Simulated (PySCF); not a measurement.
C$_{2}$H$_{3}$ (SMILES [CH]=C), doublet (typed; the unrestricted solution is spin-contaminated), geometry from GFN2-xTB, with bond 4-1 at 1.8 times its length.

Here is a job for PySCF.
```python
from pyscf import gto, scf, dft

mol = gto.M(
    atom='''
C     0.052544   -0.574335   -0.017338
C     0.036991    0.712736    0.021975
H    -0.843871   -1.201497   -0.040558
H     1.712351   -1.591840   -0.041011
H    -0.667997    1.510703    0.043223
''',
    basis='sto-3g',
    charge=0,
    spin=1,
    verbose=3,
)

mf = dft.UKS(mol)
mf.xc = 'b3lyp'
mf.kernel()
mo_i, mo_e, stable_i, stable_e = mf.stability(internal=True, external=False, return_status=True, nroots=6, tol=1e-6)
print('internally stable:', stable_i, ' externally stable:', stable_e)
if not stable_i:
    umf = mf.copy()
    umf.scf_summary = {}
    umf.kernel(umf.make_rdm1(mo_i, mf.mo_occ))
```

Question: Estimate the HOMO energy that PySCF with B3LYP/STO-3G returns for this input.

Answer: -4.74 eV

Question: Predict the nuclear repulsion energy from B3LYP/STO-3G.

Answer: 26.9004 Eh

Question: Estimate the total energy that B3LYP/STO-3G returns for this input.

Answer: -76.7834 Eh

Question: Estimate the number of basis functions that B3LYP/STO-3G returns for this input.

Answer: 13

Question: Give the <S^2> at the level B3LYP/STO-3G.

Answer: 0.925

These values belong to the state on which the SCF converged, which isn't shown to be the lowest.
